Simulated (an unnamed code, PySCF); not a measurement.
C3H11FSi2, SMILES CC(C)[SiH2][SiH2]F.

Geometry optimised at B3LYP-D3(BJ)/def2-SVP. This is a generated structure with no PubChem entry under its InChIKey; it may be hypothetical. One conformer was computed; it need not be the lowest.

Vertical ionisation energy (IE) and electron affinity (EA) in eV. Rows of orbital energies are one-electron estimates. Where ΔSCF, EOM or ADC give a negative EA the extra electron is unbound and the value depends on the basis.

| level | IE | EA |
|---|---|---|
| −ε(HOMO), −ε(LUMO), M06-2X/def2-TZVP (PySCF) | 8.91 | -0.13 |
| −ε(HOMO), −ε(LUMO), PBE/def2-TZVP (PySCF) | 6.67 | 1.53 |
| ΔSCF, PBE0/def2-SVPD (unnamed code), final states of multiplicity 2 and 2 | 9.68 | -0.82 |
| ΔSCF, PBE/def2-SVPD (unnamed code), final states of multiplicity 2 and 2 | 9.34 | -0.65 |

Q: What vertical singlet–triplet gap does ΔSCF give with PBE0/def2-SVPD (unnamed code) and with PBE/def2-SVPD (unnamed code)? (An estimate is asked for; the answer gives what the named calculation found.)

A: 5.27 and 4.93 eV (triplet above singlet where positive).
